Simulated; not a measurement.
Species: Hs2+. Configuration: [Rn] 5f14 6d5 7s1. Calculated with a radial shooting solver on a logarithmic mesh with Libxc functionals: Dirac Kohn-Sham, LDA (Slater exchange, Perdew-Wang correlation), spin-unpolarised, spherical densities, finite nucleus; open shells are shared between the two j in proportion to 2j + 1; Fermi nuclear charge, rms radius 5.97 fm (estimated from 0.836 A^(1/3) + 0.57 fm).

Normalised radial functions P(r) = r R(r) (large component), r in bohr:

```
   r/bohr * 6d5/2 (the largest magnitude, 0.806, reaches the edge; | marks zero)
0.0006325                             *
 0.001006                             *
   0.0016                             *
 0.002524                             *
 0.004015                             *
 0.006385                             *
  0.01016                             *
  0.01615                             |*
  0.02569                             | *
  0.04085                             |   *
  0.06497                             |     *
   0.1033                             |   *
   0.1643                        *    |
   0.2614                      *      |
   0.4157                             |        *
   0.6611                             |       *
    1.052             *               |
    1.672  *                          |
     2.66            *                |
     4.23                         *   |
    6.728                             *
```

6d5/2: eigenvalue -22.441 eV, 3 radial nodes at r = 0.127, 0.326, 0.783 bohr, <r> = 1.94 bohr, 90 % of the charge inside 2.91 bohr.

Cost: the run behind this took 0.23 s of wall time on one thread (processor not recorded).
